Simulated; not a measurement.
`B[SiH](C)Cl` + `BN` → `B[SiH](Cl)BN` + CH₄ at 400 K and 1 bar (formal exchange of groups at the Si–C bond).

Program: an electronic-structure code. Geometries: PBE0-D4/def2-TZVP. ΔE: electronic, gas phase. CBS: MP2 limit from def2 TZ/QZ plus the TZ coupled-cluster correction, frozen cores. This one scheme is used for every species. One conformer a species, not always the lowest.

```tsv
species	CCSD(T)/CBS energy (Eh)	H − E (kJ/mol)	S (J/(mol·K))
`B[SiH](C)Cl`	-815.33808	209.0	376.1
`BN`	-81.93499	142.5	243.5
`B[SiH](Cl)BN`	-856.81167	224.5	404.4
CH₄	-40.46206	131.3	197.2
```

H − E and S are ideal-gas, rigid-rotor, harmonic terms from PBE0-D4/def2-TZVP, for one conformer and one mirror image of each species. 1 Eh = 2625.50 kJ/mol, R = 8.31446 J/(mol·K).

**Question.** By hand: ΔE, ΔH, ΔS and ΔG.

**Answer.** ΔE = (-856.81167) + (-40.46206) − (-815.33808) − (-81.93499) = -0.00066 Eh = -1.7 kJ/mol. Δ(H − E) = 224.5 + 131.3 − 209.0 − 142.5 = 4.3, so ΔH = 2.6 kJ/mol. ΔS = 404.4 + 197.2 − 376.1 − 243.5 = -18.0 J/(mol·K). ΔG = 2.6 − 400 × (-18.0)/1000 = 9.8 kJ/mol.

**Question.** By hand: the equilibrium constant, and the temperature at which ΔG would vanish if ΔH and ΔS stayed fixed.

**Answer.** log₁₀ K = −ΔG/(RT ln 10) = -1.3. ΔH and −TΔS have one sign here, so there is no such temperature. One of them is within its doubt of zero, so this could turn.

TΔS isn't small against ΔH here. A doubt of 5 kJ/mol in ΔE shifts log₁₀ K by 0.7 here. Other conformers and mirror images would add mixing entropy, several J/(mol·K) or more a flexible species. These are equilibria of isolated gas molecules and say nothing of rates. Largest T1 diagnostic: 0.013 (customary marks: 0.02 for closed shells, 0.045 for open ones).

Wall-clock times of runs on species here (5 to 11 atoms): PBE0-D4/def2-TZVP relaxation (4 runs), 0.85 to 86 s each; PBE0-D4/def2-TZVP vibrational analysis (4 runs), 1.7 s to 5.3 min each. They ran on 2 to 4 threads of Arm Neoverse V2 or Intel Xeon at 2.8 GHz (where recorded). Some hosts were shared, and the program was a development build.
